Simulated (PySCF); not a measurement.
Finite-field polarisability of N⁺ (nitrogen, charge +1)

[He] 2s2 2p2, high-spin 3P determinant. Computed with PySCF 2.14 in aug-cc-pVTZ with one added diffuse shell each of s, p, d, f type (6s5p4d3f, 62 functions), with no relativity, point nucleus. Frozen: 1s2. Energy changes in a uniform field (μhartree):

| axis | F (au) | HF | MP2 | CCSD | CCSD(T) |
| --- | --- | --- | --- | --- | --- |
| x | 0.0071 | -100.855 | -91.285 | -92.420 | -92.539 |
| x | 0.0142 | -403.416 | -365.249 | -369.738 | -370.210 |
| y | 0.0072 | -101.125 | -97.054 | -95.848 | -95.898 |
| y | 0.0144 | -404.548 | -388.297 | -383.470 | -383.669 |

By symmetry the remaining axis equals y.

(1) Derive α along x at CCSD(T) from the two fields.

(2) And the mean polarisability at each level?

## Answers

(1) With ΔE = −αF²/2 − γF⁴/24, α = −(16 ΔE(F) − ΔE(2F))/(6F²) = 3.671 bohr³.

(2) The components xx, yy, zz at CCSD(T) are 3.671, 3.700, 3.700, the third axis being equal by symmetry to one of the two computed. Means: HF 3.935, MP2 3.703, CCSD 3.687, CCSD(T) 3.690 bohr³.
